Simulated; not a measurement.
Reaction: ZrO2 (SMILES [O]=[Zr]=[O]) → ZrO2+ (parent SMILES [O]=[Zr]=[O], doublet) + e-
Each species at its own B3LYP-D3(BJ)/def2-TZVP minimum.

Property: adiabatic ionisation energy (electronic), in eV. Radicals and triplets start from unrestricted determinants; spin-orbit coupling is neglected. Cores are frozen in correlated methods (noble-gas shells, and filled d and f shells in the p block). Past Kr the def2 sets carry scalar-relativistic core potentials. CBS(X,Y): correlation extrapolated as X^-3, Hartree-Fock from the larger set. A bracket is a step between two methods taken in the basis named. The T1 diagnostic of O2Zr ([O]=[Zr]=[O], singlet) reaches 0.037 in the sets run. The UHF reference of O2Zr+ (parent SMILES [O]=[Zr]=[O], doublet) is spin-contaminated (<S^2> up to 0.28 over the pure value in the sets run). The spin of O2Zr+ (parent SMILES [O]=[Zr]=[O], doublet) was assumed, and the state is the lowest solution found for it.

CCSD(T)/CBS(def2-TZVPP,def2-QZVPP) + [CCSDT(Q) - CCSD(T)]/def2-TZVPP gives 8.94 eV.

Task: What does PBE/def2-TZVPD give here, and how do the other levels compare?

Result: PBE gives 8.93 eV, 0.01 eV below it. Differences of the others: r2SCAN/def2-TZVPD -0.10; B3LYP/def2-TZVPD 0.09; PBE0/def2-TZVPD -0.01; wB97M-V/def2-TZVPD 0.10; B2PLYP/def2-TZVPD 0.19; CCSD(T)/CBS(def2-TZVPP,def2-QZVPP) 0.11 eV.
